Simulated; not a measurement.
Reaction (redistribution): `CN(C)B[SiH3]` + `O[SiH2]OCF` → `FCOB[SiH3]` + `CN(C)[SiH2]O`

Program: an electronic-structure code. Geometries: PBE0-D4/def2-TZVP. ΔE: electronic, gas phase. CBS: MP2 limit from def2 TZ/QZ plus the TZ coupled-cluster correction, frozen cores. DFT in def2-TZVPP. B3LYP here is the variant with VWN-RPA as its local correlation; programs differ in this. Each species was taken in one conformer, which may not be the lowest.

| level | ΔE (kJ/mol) |
| --- | --- |
| ωB97X-V | 68.8 |
| ωB97M-V | 70.2 |
| PBE | 72.3 |
| B3LYP | 73.0 |

(1) What does CCSD(T)/CBS give? (Best estimate.)

Largest T1 diagnostic among the species: 0.014.

## Answers

(1) Computed: +74.0 kJ/mol. The listed levels differ from it by -5.2, -3.8, -1.7, -1.0 kJ/mol.

In def2-TZVPP, CCSD(T) changes the Hartree–Fock value by +5.6 kJ/mol (the triples alone add +0.9 kJ/mol) and MP2 changes it by +7.7 kJ/mol.

CCSD(T)/CBS has its own doubt, a few kJ/mol and more with outer-core shells, so smaller differences from it don't rank the levels.

Wall-clock times of runs on species here (10 to 15 atoms): PBE0-D4/def2-TZVPP single point (4 runs), 1.9 to 3.9 s each; CCSD(T)/def2-TZVPP single point (4 runs), 2.2 to 5.9 min each. They ran on 4 threads of various AMD EPYC, Arm Neoverse and Intel Xeon processors. The hosts were shared with other jobs. The program was a development build.
